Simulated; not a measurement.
Molecular dynamics of MgH$_{12}$Cl$_{2}$O$_{6}$

input.yaml

```yaml
accuracy: low
crystal:
  lattice:
    - [6.265827, 0.0, 0.0]
    - [0.0, 6.265827, 0.0]
    - [0.0, 0.0, 6.265827]
  atoms:
    - { symbol: O, position: [0.52033373, 1.18288804, 1.08250495] }
    - { symbol: H, position: [0.58412492, 1.28203206, 0.97607062] }
    - { symbol: H, position: [0.59920653, 1.04640505, 1.04655245] }
    - { symbol: O, position: [-0.03353661, 0.43021129, 0.99555161] }
    - { symbol: H, position: [0.07582087, 0.39601397, 0.88760246] }
    - { symbol: H, position: [-0.09712055, 0.56737426, 0.94269508] }
    - { symbol: O, position: [0.64743018, 0.60990872, 0.31277283] }
    - { symbol: H, position: [0.79181049, 0.67744249, 0.31102359] }
    - { symbol: H, position: [0.56481482, 0.69416677, 0.42006643] }
    - { symbol: O, position: [0.88851851, 0.23363219, 0.36416686] }
    - { symbol: H, position: [0.93991765, 0.30509894, 0.22929736] }
    - { symbol: H, position: [0.94818159, 0.0873238, 0.36462302] }
    - { symbol: O, position: [0.5058453, 0.01285892, 0.53198372] }
    - { symbol: H, position: [0.36426691, 0.01776832, 0.59753176] }
    - { symbol: H, position: [0.60638543, -0.04013527, 0.64937458] }
    - { symbol: O, position: [0.03299677, 0.81827464, 0.32094981] }
    - { symbol: H, position: [0.07694195, 0.80801916, 0.17051928] }
    - { symbol: H, position: [0.13219623, 0.72248393, 0.39960804] }
    - { symbol: Mg, position: [0.57646171, 0.2981998, 0.38636888] }
    - { symbol: Cl, position: [0.79956263, 0.86727171, 0.8545871] }
    - { symbol: Cl, position: [0.29556685, 0.4729254, 0.59366699] }
basis:
  ecutwfc: 420.0
kpoints:
  mp_grid: { grid: [1, 1, 1] }
hamiltonian:
  xc: pbesol
scf:
  occupations: { method: fermi_dirac, width: 0.02 }
  lower_state_search: "off"
md:
  timestep: 0.5
  n_steps: 300
  ensemble: nvt_langevin
  temperature: 700.0
  initial_velocities: maxwell_boltzmann
  seed: 603353
  friction: 0.02
```

Command:

```bash
$ dft run input.yaml --threads 1 --pin off --max-ram 3072MiB --backend cpu --events-out ev --progress --plain --runs-dir out
```

It starts from a partly relaxed structure (largest force component 0.67 eV/Å).

Output, in part (step lines):

```
md step     0: t =     0.00 fs  T =   666.7 K  F+E_penalty+E_count = -7595.29862219 eV  E_kin = 1.809640 eV  (9 SCF iters)
md step     1: t =     0.50 fs  T =   689.3 K  F+E_penalty+E_count = -7595.27762718 eV  E_kin = 1.871210 eV  (7 SCF iters)
md step     2: t =     1.00 fs  T =   619.3 K  F+E_penalty+E_count = -7595.17335188 eV  E_kin = 1.681069 eV  (8 SCF iters)
md step     3: t =     1.50 fs  T =   546.6 K  F+E_penalty+E_count = -7595.01741468 eV  E_kin = 1.483722 eV  (8 SCF iters)
md step     4: t =     2.00 fs  T =   495.3 K  F+E_penalty+E_count = -7594.87054946 eV  E_kin = 1.344536 eV  (8 SCF iters)
md step     5: t =     2.50 fs  T =   453.6 K  F+E_penalty+E_count = -7594.79558400 eV  E_kin = 1.231258 eV  (6 SCF iters)
md step     6: t =     3.00 fs  T =   476.8 K  F+E_penalty+E_count = -7594.81617794 eV  E_kin = 1.294192 eV  (6 SCF iters)
md step     7: t =     3.50 fs  T =   486.3 K  F+E_penalty+E_count = -7594.89974797 eV  E_kin = 1.320078 eV  (6 SCF iters)
[... lines left out ...]
md step   300: t =   150.00 fs  T =   779.2 K  F+E_penalty+E_count = -7593.36747782 eV  E_kin = 2.115122 eV  (8 SCF iters)
```

The steps, from the saved trajectory:

```json
{"time (fs)": "0.0", "T (K)": "667", "potential energy less start (eV)": "0.000"}
{"time (fs)": "5.0", "T (K)": "443", "potential energy less start (eV)": "0.319"}
{"time (fs)": "10.0", "T (K)": "390", "potential energy less start (eV)": "0.533"}
{"time (fs)": "15.0", "T (K)": "364", "potential energy less start (eV)": "0.730"}
{"time (fs)": "20.0", "T (K)": "433", "potential energy less start (eV)": "0.760"}
{"time (fs)": "25.0", "T (K)": "480", "potential energy less start (eV)": "0.735"}
{"time (fs)": "30.0", "T (K)": "466", "potential energy less start (eV)": "0.920"}
{"time (fs)": "35.0", "T (K)": "574", "potential energy less start (eV)": "1.005"}
{"time (fs)": "40.0", "T (K)": "493", "potential energy less start (eV)": "1.039"}
{"time (fs)": "45.0", "T (K)": "567", "potential energy less start (eV)": "0.922"}
{"time (fs)": "50.0", "T (K)": "636", "potential energy less start (eV)": "0.869"}
{"time (fs)": "55.0", "T (K)": "638", "potential energy less start (eV)": "0.811"}
{"time (fs)": "60.0", "T (K)": "675", "potential energy less start (eV)": "0.917"}
{"time (fs)": "65.0", "T (K)": "589", "potential energy less start (eV)": "0.918"}
{"time (fs)": "70.0", "T (K)": "715", "potential energy less start (eV)": "0.984"}
{"time (fs)": "75.0", "T (K)": "577", "potential energy less start (eV)": "1.163"}
{"time (fs)": "80.0", "T (K)": "569", "potential energy less start (eV)": "1.258"}
{"time (fs)": "85.0", "T (K)": "566", "potential energy less start (eV)": "1.342"}
{"time (fs)": "90.0", "T (K)": "622", "potential energy less start (eV)": "1.020"}
{"time (fs)": "95.0", "T (K)": "605", "potential energy less start (eV)": "0.854"}
{"time (fs)": "100.0", "T (K)": "567", "potential energy less start (eV)": "0.940"}
{"time (fs)": "105.0", "T (K)": "589", "potential energy less start (eV)": "0.884"}
{"time (fs)": "110.0", "T (K)": "529", "potential energy less start (eV)": "0.919"}
{"time (fs)": "115.0", "T (K)": "651", "potential energy less start (eV)": "1.001"}
{"time (fs)": "120.0", "T (K)": "635", "potential energy less start (eV)": "1.208"}
{"time (fs)": "125.0", "T (K)": "531", "potential energy less start (eV)": "1.543"}
{"time (fs)": "130.0", "T (K)": "649", "potential energy less start (eV)": "1.699"}
{"time (fs)": "135.0", "T (K)": "715", "potential energy less start (eV)": "1.942"}
{"time (fs)": "140.0", "T (K)": "692", "potential energy less start (eV)": "2.052"}
{"time (fs)": "145.0", "T (K)": "780", "potential energy less start (eV)": "1.961"}
{"time (fs)": "150.0", "T (K)": "779", "potential energy less start (eV)": "1.931"}
```

All steps were run. A run of 0.15 ps of so small a system gives no equilibrium averages. Limits of this set-up: coarse k mesh, low accuracy level.

Mean squared displacements from the first frame to the last, about the centre of mass: O 0.28 Å², H 0.37 Å², Mg 0.11 Å², Cl 0.15 Å².

Last frame:

```xyz
21
Lattice="6.2658 0.0000 0.0000 0.0000 6.2658 0.0000 0.0000 0.0000 6.2658" Properties=species:S:1:pos:R:3
O 3.034 7.186 7.152
H 3.677 7.095 6.308
H 3.351 6.353 7.612
O 0.862 2.811 6.425
H 1.254 2.279 5.746
H 0.348 3.337 5.779
O 4.422 3.785 1.919
H 5.336 4.071 2.158
H 3.747 4.455 2.221
O 5.721 1.037 1.871
H 6.006 1.400 0.914
H 6.217 0.238 2.049
O 3.308 -0.003 3.316
H 2.488 0.173 3.764
H 3.918 -0.538 4.018
O 0.488 4.971 2.110
H 0.919 4.664 1.287
H 1.036 4.481 2.789
Mg 3.910 1.942 2.235
Cl 4.949 4.880 4.959
Cl 1.982 2.538 3.513
```

Time of the run: 7 min on 1 thread of Arm Neoverse V1, on a shared host, peak memory 0.35 GiB.
